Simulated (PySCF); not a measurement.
**NQR parameters of `C[Te@OH22](C)(Br)Br`, C$_{2}$H$_{6}$Br$_{2}$Te**

Mapped SMILES: `[CH3:1][Te@OH22:2]([CH3:3])([Br:4])[Br:5]`; H(Xn) means a hydrogen on atom n.

Calculated values (PySCF 2.14.0): field gradients with picture change, PBE0/pcJ-1 (dyall-v2z on Br, dyall-v2z on Te), two-component X2C with spin–orbit coupling (screened-nuclear two-electron part), isolated molecule, finite nuclei, structure from PBE0-D3(BJ)/def2-SVP.

Quadrupole moments (barn): 79Br 0.313. With this set bromine couplings come out about 5 to 10 % above microwave values.

Q: Give Vzz, the asymmetry η and eQq/h.

A: 
```
nucleus    atoms  Vzz (au)     η  eQq/h (MHz)
   79Br  Br4/Br5     4.815  0.06        354.1
```

Q: Where would the pure NQR of 79Br at Br4/Br5 lie?

A: I = 3/2: ν = ½|eQq/h|(1 + η²/3)^½ = 177 MHz, an estimate for the free molecule; solids mostly lie some per cent lower.

Q: What do the heavy atoms' gradients become without picture change, and without relativity?

A: 
```
  atoms  with picture change  without  non-relativistic
    Te2               -5.473   -5.978            -5.241
Br4/Br5                4.815    4.976             4.563
```

Vzz in au. Without picture change the untransformed operator acts on decoupled orbitals, whose amplitude near the nucleus is too large.

Of two timed runs behind this (inputs of 11 atoms), the shorter took 4.5 min of wall time and the longer 14 min, on 1 to 2 threads of Arm Neoverse V2 or Intel Xeon Platinum 8259CL. The hosts were shared with other jobs, which can slow a run.
